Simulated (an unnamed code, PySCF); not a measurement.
Conformers of C4H4N2 (SMILES N#CCCC#N), B3LYP-D3(BJ)/def2-TZVP minima.

A (charge 0, multiplicity 1):
```csv
atom,x (Å),y (Å),z (Å)
N,2.3247,1.1782,-0.7475
C,1.5874,0.4774,-0.2132
C,0.6465,-0.4242,0.4406
C,-0.7393,-0.4346,-0.2378
C,-1.4458,0.8328,-0.0961
N,-1.9996,1.8307,0.0371
H,1.0595,-1.4342,0.4134
H,0.5497,-0.1375,1.4889
H,-0.6367,-0.6674,-1.2989
H,-1.3465,-1.2213,0.2135
```

B (charge 0, multiplicity 1):
```xyz
10

N      2.953     0.081    -0.534
C      1.850     0.324    -0.325
C      0.442     0.601    -0.072
C     -0.442    -0.601    -0.468
C     -1.850    -0.324    -0.215
N     -2.953    -0.080    -0.006
H      0.146     1.487    -0.636
H      0.309     0.832     0.987
H     -0.146    -1.487     0.097
H     -0.309    -0.832    -1.526
```

Programs: unnamed code (Gaussian orbitals); PySCF for the dispersion terms. Each number belongs to the level named beside it.

Task: Rank these by electronic energy (lowest first), as BLYP-D3(BJ)/def2-TZVPP gives it.

Result: B (0.0 kJ/mol), A (3.7 kJ/mol)

The unnamed code is an electronic-structure program.
